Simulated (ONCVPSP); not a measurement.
Scattering properties, ONCV potential for neptunium (Np)

- Element: neptunium (Np)
- Generator: ONCVPSP 4.0.1
- Type: optimised norm-conserving Vanderbilt (ONCV)
- Functional: PBE
- Relativity: scalar-relativistic
- Frozen core: [Xe] 4f14 5d10
- Valence charge: 15
- Reference configuration: 5f4 6s2 6p6 6d1 7s1 (charge +1)
- Partial waves: 6s+7s: rc 2.75 bohr, ncon 3, nbas 8, qcut 5.3 1/bohr, 2 projectors; 6p: rc 2.15 bohr, ncon 4, nbas 7, qcut 5.9 1/bohr, 2 projectors, debl 1.3 Ha; 6d: rc 3.60 bohr, ncon 4, nbas 8, qcut 4.7 1/bohr, 2 projectors, debl 1.6 Ha; 5f: rc 1.20 bohr, ncon 3, nbas 6, qcut 8.2 1/bohr, 2 projectors, debl 1.1 Ha
- Local potential: polynomial inside 0.75 bohr (lpopt 2, dvloc0 0 Ha)
- Core correction: Teter function fitted to the true core (icmod 2), fcfact 0.4

The phase is arctan(r·R′/R) of the radial function R(r), unwrapped; energies in Ha, scanned from -4 to 5 Ha. A pole is an energy at which the radial function vanishes at the test radius. The pseudo phase is shifted by a multiple of π to meet the all-electron one at the reference energy, and phase errors are pseudo minus all-electron; the curves can meet again beyond the range given. Levels narrower than the energy grid can be missing from the lists of poles. Where the grid stepped over a known ghost or core level, its pole and its step of π were put in at the level’s energy.

```tsv
channel	radius (bohr)	reference energy (Ha)	poles, all-electron	poles, pseudo	unbroken range about the reference energy with phases within 0.05 rad	phase error 1 Ha above the reference energy (rad)
s	2.79	-0.35	-2.01, 1.44	-2.01, 1.35, 2.97	below 1.9	-0.003
p	2.19	-1.11	-0.29	-0.29	the whole range	-0.000
d	3.66	-0.29	-0.09, 1.74, 4.64	-1.39, -0.09, 1.74, 4.42	-1.4 to 2.8	-0.001
f	1.22	-0.38	2.93	2.93	the whole range	-0.000
```

Note: ghosts flagged at negative energy: s at -312.9 eV, p at -183.9 eV, d at -37.7 eV; GHOST(+) flags only above 600 eV. A true bound ghost makes a file unfit for plane-wave use.

Phases in the d channel:

```csv
E (Ha),all-electron,pseudo
-3.98,1.459,4.601
-3.50,1.450,4.592
-3.02,1.438,4.580
-2.54,1.423,4.565
-2.06,1.401,4.543
-1.58,1.365,4.506
-1.10,1.292,1.292
-0.62,0.976,0.976
-0.14,-1.513,-1.514
0.34,-2.024,-2.025
0.82,-4.284,-4.284
1.30,-4.615,-4.615
1.78,-4.719,-4.719
2.26,-4.814,-4.815
2.74,-5.103,-5.141
3.22,-7.482,-7.542
3.70,-7.743,-7.761
4.18,-7.813,-7.829
4.66,-7.855,-7.878
```

The phases are scanned on a grid, which can step over a narrow ghost, so a range of agreement may be shorter than given.

Run time: the ONCVPSP run behind this took 7.8 s on one thread (processor not recorded).
